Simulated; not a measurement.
Results of a calculation; reference values are marked as such.
Coulomb parameter of the 5f shell of neutral plutonium in the model configuration [Rn] 5f4 6d2 7s2, as a second difference U = [E(n + 0.25) + E(n - 0.25) - 2 E(n)] / (0.25)^2 with all orbitals relaxed. "Bare": the charge of the atom changes with n. "Screened": the 6d shell takes up the change at fixed total charge, which measures U(5f,5f) + U(6d,6d) - 2 U(5f,6d). Code: a radial shooting solver on a logarithmic mesh with Libxc functionals. Model: scalar-relativistic Kohn-Sham, r2SCAN, spin-unpolarised, spherical densities, finite nucleus; meta-GGA in the generalised Kohn-Sham scheme; Fermi nuclear charge, rms radius 5.8948 fm.

case                     configuration  E - E(n) (eV)
start                 [Rn] 5f4 6d2 7s2          0.000
bare +0.25         [Rn] 5f4.25 6d2 7s2         -1.808
bare -0.25         [Rn] 5f3.75 6d2 7s2          2.462
screened +0.25  [Rn] 5f4.25 6d1.75 7s2         -1.301
screened -0.25  [Rn] 5f3.75 6d2.25 7s2          1.466

U(bare) = 10.471 eV, U(screened by 6d) = 2.641 eV, against the Slater integral F0(5f,5f) = 19.516 eV with frozen orbitals. The step up makes a negative ion, whose loosely bound charge lowers the bare value.

Time and hardware: 5 timed runs behind this took 0.12 to 0.13 s of wall time each (median 0.12 s), on one thread (processor not recorded).
